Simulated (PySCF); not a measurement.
Si(H)(OH) (H2OSi), SMILES O[SiH] (connectivity only; charge and spin as stated), neutral, multiplicity 1. Heavy atoms are numbered as in [SiH:1][OH:3]. Hydrogens are named by the atom that carries them.

The structure is a stationary point at PBE0-D3(BJ)/def2-TZVP.

All values below come from M06-2X/def2-TZVPD run with PySCF.

Mulliken values depend strongly on the basis, most of all with diffuse functions as here. Atomic charges (e), one atom of each kind:

```tsv
atom	meta-Löwdin	Mulliken	IAO
Si1 (SiH)	0.52	0.19	0.58
H on Si1	-0.15	-0.08	-0.18
O3 (OH)	-0.71	-0.49	-0.77
H on O3	0.35	0.38	0.37
```
